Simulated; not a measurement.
Two isomers of C4H7FSi: A = `C=C1CC1(F)[SiH3]`, B = `C[SiH2]C1=C(F)C1`.

Calculated with an electronic-structure code (gas phase, PBE0-D4/def2-TZVP geometries, no zero-point term in ΔE). CCSD(T)/CBS adds triple-zeta CCSD(T) − MP2 to the extrapolated MP2 energy (def2 sets, frozen cores). Functionals use def2-TZVPP. B3LYP here is the variant with VWN-RPA as its local correlation; programs differ in this. Each species was taken in one conformer, which may not be the lowest.

Q: Which isomer does CCSD(T)/CBS put lower? Give the gap. (An estimate is asked.)

A: Computed: B, by 4.4 kJ/mol.

Q: Give E(B) − E(A) in kJ/mol with B3LYP-D4, ωB97M-V, PBE-D4, PBE0-D4, B2PLYP, r2SCAN-D4, HF/def2-TZVPP. (Estimate.)

A: Computed: B3LYP-D4 -0.1, ωB97M-V -3.7, PBE-D4 -5.1, PBE0-D4 -5.1, B2PLYP -7.1, r2SCAN-D4 -5.5, HF/def2-TZVPP 0.3. None reverses the order clearly.

Largest T1 diagnostic: 0.012.

The D4 term adds +3.7 kJ/mol with B3LYP and +1.9 kJ/mol with PBE0; it sums over pairs of atoms, weighted by their polarisabilities, and B3LYP, whose exchange is more repulsive, gets the larger term. In def2-TZVPP, CCSD(T) changes the Hartree–Fock value by −5.7 kJ/mol (the triples alone add −1.4 kJ/mol) and MP2 changes it by −14.3 kJ/mol.

Wall times of runs on species here (13 atoms): PBE-D4/def2-TZVPP single point (2 runs), 3 to 3.4 s each; CCSD(T)/def2-TZVPP single point (2 runs), 14 to 17 min each. They ran on 4 threads of Arm Neoverse V2. The hosts were shared, so the times are rough. The program was a development build.
